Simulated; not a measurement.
Ir4+, configuration [Kr] 4d10 4f14 5s2 5p5 5d5 6s1 (not the ground configuration). Method: scalar-relativistic Kohn-Sham, r2SCAN, spin-polarised, spherical densities, finite nucleus; open shells are filled with parallel spins first (spin-orbit coupling, left out, can overturn this in heavy ions); meta-GGA in the generalised Kohn-Sham scheme; Fermi nuclear charge, rms radius 5.4032 fm; computed with a radial shooting solver on a logarithmic mesh with Libxc functionals.

Local quantities along the radius. ELF = 1/(1 + alpha^2) is the electron localisation function; alpha = (tau - tau_W)/tau_unif compares the Pauli kinetic energy density with that of the uniform gas (summed over spins); r v_xc is r times the local exchange-correlation potential of spin up (hartree bohr, multiplicative part alone). tau is taken from the large components.

r (bohr)    ELF    alpha    r v_xc
0.001835  0.999  0.02803   -0.2090
0.002467  0.999  0.03294   -0.2521
0.003317  0.998  0.04107   -0.3046
0.00446   0.997  0.05517   -0.3664
0.005996  0.993  0.08146   -0.4365
0.008062  0.982   0.1352   -0.5140
0.01084   0.938   0.2563   -0.5985
0.01457   0.772   0.5427   -0.6478
0.01959   0.456    1.093   -0.5696
0.02634   0.334    1.412   -0.6957
0.03541   0.518   0.9637   -0.8427
0.04761   0.727   0.6126    -1.034
0.06402   0.674   0.6956    -1.094
0.08607   0.384    1.267    -1.027
0.1157    0.452    1.101    -1.218
0.1556    0.713   0.6350    -1.509
0.2092    0.532   0.9386    -1.341
0.2812    0.290    1.566    -1.146
0.3751    0.657   0.7229    -1.729
0.5043    0.665   0.7095    -1.681
0.678     0.370    1.306    -1.347
0.9115    0.449    1.108    -1.446
1.226     0.629   0.7675    -1.469
1.648     0.518   0.9642    -1.297
2.215     0.410    1.200   -0.9914
2.978     0.293    1.555   -0.5770
4.004     0.084    3.312  -0.05245
5.384     0.004    15.04  -0.03168

On this mesh the ELF has minima near r = 0.026, 0.099, 0.28, 0.79 bohr, which separate the shells, and maxima near 0.055 (0.74), 0.16 (0.71), 0.44 (0.72), 1.2 (0.63).

Self-consistent cycle (total energy in hartree, residual of the potential): 1: -17781.43066, 2e+01; 2: -17811.73313, 1e+01; 3: -17820.07786, 1e+00; 4: -17820.23298, 1e+00; 5: -17820.47663, 1e-01; 6: -17820.49152, 3e-02; 7: -17820.49165, 2e-02; 8: -17820.49177, 4e-04; 9: -17820.49177, 3e-05; 10: -17820.49177, 2e-05; 11: -17820.49177, 3e-06.

Run time: the calculation behind this took 0.36 s on one thread (processor not recorded).
